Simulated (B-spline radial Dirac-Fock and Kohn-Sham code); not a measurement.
# Rf⁶⁷⁺: scattering cross sections and density moments

System: rutherfordium as Rf⁶⁷⁺, configuration 1s2 2s2 2p6 3s2 3p6 3d10 4s2 4p6 4d1 (predicted ground configuration).

Calculated with a radial B-spline solver, using Dirac-Fock orbitals of the configuration average with a finite nucleus.

| Property | Result |
| --- | --- |
| Sum of ⟨r⟩ | 4.797 bohr |
| Sum of ⟨r²⟩ | 0.9704 bohr² |
| Sum of ⟨1/r⟩ | 839.88 per bohr |
| Langevin diamagnetic susceptibility | -0.769 × 10⁻⁶ cm³/mol |
| Lamb shielding (α²/3)Σ⟨1/r⟩ | 14910 ppm |

Coherent scattering is the Thomson cross section weighted by f₀², without anomalous dispersion; incoherent scattering is Klein-Nishina weighted by S. The Lamb formula is the non-relativistic shielding expression. Electron correlation is left out. A dash stands where the photon energy is too low for the impulse approximation behind that column.

```
hν (keV)  coherent (b)  incoherent (b)  incoherent per electron (b)
       1         909.6               –                            –
       5         882.9               –                            –
      10         808.8               –                            –
      20         608.1               –                            –
      30         440.3           5.600                        0.151
      50         252.8           8.325                        0.225
     100         95.34           11.19                        0.303
     500         6.327           9.829                        0.266
```

Incoherent scattering overtakes coherent scattering between 100 and 500 keV.
